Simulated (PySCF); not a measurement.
# How does the mean 1H shielding change from B97-2/pcSseg-2 to wB97X-D/pcSseg-2?

All runs: PySCF with density fitting, gas phase, non-relativistic, closed shells, each molecule at its own PBE0-D3(BJ)/def2-TZVP geometry. Shieldings use GIAOs. B97-2: 21 % exact exchange; wB97X-D: range-separated exact exchange.

Mean 1H shielding (ppm):

| molecule | B97-2/pcSseg-2 | wB97X-D/pcSseg-2 |
| --- | --- | --- |
| CC(F)(F)F | 29.95 | ? |
| Clc1ccsc1 | 24.42 | 24.32 |
| FC(F)(F)C(Cl)Cl | 25.75 | 25.95 |
| C=CSC | 27.72 | 27.70 |
| Clc1cccs1 | 24.52 | 24.46 |
| C[C@H]1CS1 | 29.75 | 29.79 |
| P[Si](P)(P)P | 29.41 | 29.48 |
| FCC(F)F | 26.69 | 26.70 |

Question: What should wB97X-D/pcSseg-2 give for `CC(F)(F)F`?

Answer: The functional change moves the other 7 molecules by +0.02 ppm on average (standard deviation 0.10), which puts `CC(F)(F)F` at 29.95 + 0.02 = 29.97 ppm. A straight line through the pairs, y = 1.015x − 0.39, gives 30.02 ppm. The run gave 29.93 ppm: the mean change misses by 0.04, the line by 0.09 ppm.

Question: Which of the two rules would one have trusted beforehand?

Answer: Leaving out each listed molecule in turn and predicting it from the rest, the mean change misses by 0.083 ppm on average and the line by 0.081; so neither has a clear lead.

Question: Is the change the same for all, and does it alter the order of the molecules?

Answer: Among the 7 molecules with both values given it runs from -0.10 ppm for `Clc1ccsc1` to +0.20 ppm for `FC(F)(F)C(Cl)Cl`; `CC(F)(F)F` moves by -0.02 ppm, inside this range. The change is not of one sign for all. No pair among the 7 changes order.

Neither level serves as a reference here, and other classes of molecule may behave otherwise.

Wall times with 8 to 13 atoms in the input: B97-2/pcSseg-2 NMR shielding (8 runs), 8.1 to 99 s each; wB97X-D/pcSseg-2 NMR shielding (8 runs), 11 s to 2.2 min each. They ran on one thread of various AMD EPYC, Arm Neoverse and Intel Xeon processors. This isn't a like-for-like benchmark. The hosts were shared, so the times are rough.
